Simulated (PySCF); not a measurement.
Isomers of C4H11ClSi2. Level of theory: PySCF, PBE0-D3(BJ)/def2-SVP geometry optimisation, gas phase. One conformer each; no zero-point energy, no entropy. No frequencies were run at this level. Point groups hold within 0.08 Å.

Problem. Rank from lowest to highest electronic energy at this level (kcal/mol).
A. `[CH3:1][Si@H:2]1[CH2:3][Si@@H:4]([CH2:5][Cl:6])[CH2:7]1` with C3–Si4–C5–Cl6 -65°, C1–Si2–C3–Si4 102°, Si2–C3–Si4–C5 -100°, C3–Si4–C7–Si2 -13°, C1–Si2–C7–Si4 -103°
B. `[Cl:1][CH2:2][Si@@H:3]1[CH2:4][CH2:5][CH2:6][SiH2:7]1` with Cl1–C2–Si3–C4 56°, C2–Si3–C4–C5 -136°, Si3–C4–C5–C6 49°, C4–C5–C6–Si7 -55°, C5–C6–Si7–Si3 32°
C. `[CH3:1][Si@H:2]1[CH2:3][Si@H:4]([CH2:5][Cl:6])[CH2:7]1` with C3–Si4–C5–Cl6 -51°

Solution. C (0.0), A (1.0), B (7.6).

As drawn, the lowest has a four-membered ring, which the highest lacks; the highest has an Si–Si bond, which the lowest lacks. Neighbours under 2.5 kcal/mol apart (C[Si@H]1C[Si@H](CCl)C1 and C[Si@H]1C[Si@@H](CCl)C1) can change places with a better method, another conformer or zero-point energy. C[Si@H]1C[Si@H](CCl)C1 and C[Si@H]1C[Si@@H](CCl)C1 are stereoisomers, 1.0 kcal/mol apart in the conformers taken.

```tsv
SMILES	E (Eh)	E rel (kcal/mol)	dipole (D)	point group	A, B, C (MHz)
C[Si@H]1C[Si@H](CCl)C1	-1197.24736	0.0	1.60	Cs	2724, 862.8, 787.3
C[Si@H]1C[Si@@H](CCl)C1	-1197.24573	1.0	1.88	C1	2546, 809.4, 745.3
ClC[Si@@H]1CCC[SiH2]1	-1197.23520	7.6	1.24	C1	1995, 1002, 954.5
```

Problem. How do the relative energies change in single points at KT3/pcSseg-1 (no added dispersion term) on the same geometries?

Solution. 
```tsv
SMILES	PBE0-D3(BJ)/def2-SVP (kcal/mol)	KT3/pcSseg-1 (kcal/mol)	shift
C[Si@H]1C[Si@H](CCl)C1	0.0	0.0	0.0
C[Si@H]1C[Si@@H](CCl)C1	1.0	0.2	-0.8
ClC[Si@@H]1CCC[SiH2]1	7.6	9.7	+2.1
```

Each column counts from its own lowest isomer. The order is unchanged; the largest shift is 2.1 kcal/mol.

Problem. As an exercise, what shares would exp(−E/RT) give at 500 K from these electronic energies alone (no entropy, no degeneracies)?

Solution. RT = 0.994 kcal/mol: C[Si@H]1C[Si@H](CCl)C1 73.7 %, C[Si@H]1C[Si@@H](CCl)C1 26.3 %, ClC[Si@@H]1CCC[SiH2]1 under 0.1 %.

Wall time of the runs with 18 atoms in the input: KT3/pcSseg-1 NMR shielding (3 runs), 33 to 38 s each; PBE0-D3(BJ)/def2-SVP geometry optimisation (3 runs), 54 s to 2.8 min each. They ran on one thread of Arm Neoverse V2. The times give a sense of scale, and aren't a controlled comparison. The hosts were shared, so the times are rough.
